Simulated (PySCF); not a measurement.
C6H4FNO2: calculation and literature

Numbering as in the mapped SMILES `[O:1]=[N+:2]([O-:3])[c:4]1[cH:5][cH:6][c:7]([F:8])[cH:9][cH:10]1`. Each H is labelled by its parent atom.

Measured values that the calculation should reproduce: δ 13C C7 165.7 ppm (measured; solution, DMSO-d6; Viesser, Ducati, Tormena, Autschbach, PCCP 2018 (ESI)).
δ 13C C7 166.5 ppm (measured; solution, CDCl3; Viesser, Ducati, Tormena, Autschbach, PCCP 2018 (ESI)).
δ 19F F8 -102.7 ppm (measured; G. Saielli, R. Bini, A. Bagno, Computational 19F NMR. 2. Organic compounds, RSC Adv. 2014, ESI (exp. from Berger-Braun-Kalinowski 1994 and Everett 1995)).

Non-relativistic, single conformer, no solvent model, equivalent nuclei averaged. PBE0-D3(BJ)/def2-SVP structure; σ from GIAO-PBE0/pcSseg-1; PySCF.

Task: How close does the calculation come?

Result: 
Reference values: measured (solution, DMSO-d6; Viesser, Ducati, Tormena, Autschbach, PCCP 2018 (ESI)).
```
atoms  quantity  reference  computed  computed, scaled
   C7     δ 13C      165.7     174.4             168.0
```

Reference values: measured (solution, CDCl3; Viesser, Ducati, Tormena, Autschbach, PCCP 2018 (ESI)).
| atoms | quantity | reference | computed | computed, scaled |
| --- | --- | --- | --- | --- |
| C7 | δ 13C | 166.5 | 174.4 | 168.0 |

Reference values: measured (G. Saielli, R. Bini, A. Bagno, Computational 19F NMR. 2. Organic compounds, RSC Adv. 2014, ESI (exp. from Berger-Braun-Kalinowski 1994 and Everett 1995)).
```csv
atoms,quantity,reference,computed,"computed, scaled"
F8,δ 19F vs CFCl3,-102.7,-97.4,-97.7
```

Computed shifts are σ(ref) − σ with the named reference compound (TMS for H and C) calculated as an isolated molecule at the same level. The measured values may be among those fitted. Scaled to experiment by linear calibration (H and C: mostly CDCl3 data, vs TMS): 13C (scatter 1.9 ppm rms, 2.3 ppm with the 23 outliers that the fit left out); 19F (scatter 6.9 ppm rms, 7.8 ppm with the 5 outliers that the fit left out vs CFCl3, solution or neat liquid, with a term for F on sp3 carbon). A few per cent of atoms miss by over 2 rms, more outside the fitted compound classes.

Task: How far are the unscaled 13C shifts from the references?

Result: Mean signed difference +8.30 ppm, mean absolute 8.30 ppm over 2 comparisons; the largest is +8.7 ppm at C7 (aromatic carbon bearing fluorine).

Timing: the PBE0/pcSseg-1 NMR shielding run behind this (14 atoms in its input) took 24 s of wall time on one thread of Arm Neoverse V1, with a peak memory of 1.1 GiB. The host was shared with other jobs, which can slow a run.
